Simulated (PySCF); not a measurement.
Two species compared at the same levels of theory.

First species: 1,1-difluoro-2-chlorocyclopropane, C3H3ClF2.
SMILES with atom numbers: `[F:1][C:2]1([F:3])[CH2:4][C@H:5]1[Cl:6]` (hydrogens: H7, H8 on C4; H9 on C5)

Second species: C₂H₁₀N₂SSi₃.
SMILES: `N#CC[Si@@H](S)N([SiH3])[SiH3]`

Levels: PBE0/pcSseg-1 for dipole moment, HOMO energy, LUMO energy and HOMO–LUMO gap; GFN2-xTB for rotational constant A and rotational constant C. Geometries: GFN2-xTB. All species are isolated and taken at one optimised geometry, non-relativistic unless stated; the electronic structure was computed with PySCF and density fitting.

The conformers computed, where there is a choice (atom-mapped SMILES and torsion angles):
- `[N:1]#[C:2][CH2:3][Si@@H:4]([SH:5])[N:6]([SiH3:7])[SiH3:8]`: C2–C3–Si4–S5 79°, C3–Si4–N6–Si7 -50°, H–S5–Si4–C3 166°

Values for the first species:

* Dipole moment: 2.21 D
* HOMO energy: -8.26 eV
* LUMO energy: 0.22 eV
* HOMO–LUMO gap: 8.48 eV
* Rotational constant A: 5.552 GHz
* Rotational constant C: 1.741 GHz

Task: Estimate the same properties for the second species, and the change in each.

Result: 
```
             property      first     second  second less first
        dipole moment     2.21 D     5.40 D            +3.19 D
          HOMO energy   -8.26 eV   -7.64 eV           +0.62 eV
          LUMO energy    0.22 eV   -0.46 eV           -0.68 eV
        HOMO–LUMO gap    8.48 eV    7.18 eV           -1.30 eV
rotational constant A  5.552 GHz  1.306 GHz         -4.246 GHz
rotational constant C  1.741 GHz  0.557 GHz         -1.184 GHz
```

On the first: In atomic units the dipole is 0.87 e·bohr (1 au = 2.5417 D).

On the second: In atomic units the dipole is 2.12 e·bohr (1 au = 2.5417 D).

Of two timed runs behind this (PBE0/pcSseg-1 NMR shielding; inputs of 9 to 18 atoms), the shorter took 15 s of wall time and the longer 1.8 min, on one thread of Intel Xeon at 2.5 GHz (where recorded). Some hosts were shared with other jobs, which can slow a run.
